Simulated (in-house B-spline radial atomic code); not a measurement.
Ionisation energies with and without relativity, with size and susceptibility from the Dirac run. Dirac energy differences include first-order Breit, QED and recoil terms. NIST's values go from ground level to ground level; the uncertainty of those that are theory runs from under 0.1 % in few-electron ions to several per cent in heavy many-electron ones. Computed with a radial B-spline atomic code at the basis-set limit: non-relativistic Hartree-Fock and Dirac-Hartree-Fock, averages of the configuration (point nuclei without relativity, finite nuclei with it).

For ions that NIST doesn't list, the configuration is carried over from the isoelectronic series.

```tsv
ion	configuration	configuration after	ionisation non-relativistic (eV)	ionisation Dirac Breit and QED (eV)	tabulated value (eV)	tabulated kind	radius at density 0.001 (bohr)	diamagnetic susceptibility (10⁻⁶ cm³/mol)
N+	[He] 2s2 2p2	[He] 2s2 2p1	28.073	28.065	29.60125	semi-empirical	2.988	-6.1989
P+	[Ne] 3s2 3p2	[Ne] 3s2 3p1	18.473	18.459	19.76949	semi-empirical	3.85	-16.619
As+	[Ar] 3d10 4s2 4p2	[Ar] 3d10 4s2 4p1	17.309	17.303	18.5892	measured	3.985	-24.043
Sb+	[Kr] 4d10 5s2 5p2	[Kr] 4d10 5s2 5p1	15.374	15.401	16.626	measured	4.318	-38.456
Bi+	[Xe] 4f14 5d10 6s2 6p2	[Xe] 4f14 5d10 6s2 6p1	14.600	14.824	16.703	measured	4.376	-48.272
Mc+	[Rn] 5f14 6d10 7s2 7p2	[Rn] 5f14 6d10 7s2 7p1	13.548	14.543	-	-	4.465	-62.36
```

Cost: 24 timed runs behind this needed 0.03 to 3.2 s of wall time each (median 0.49 s), on one thread (processor not recorded).
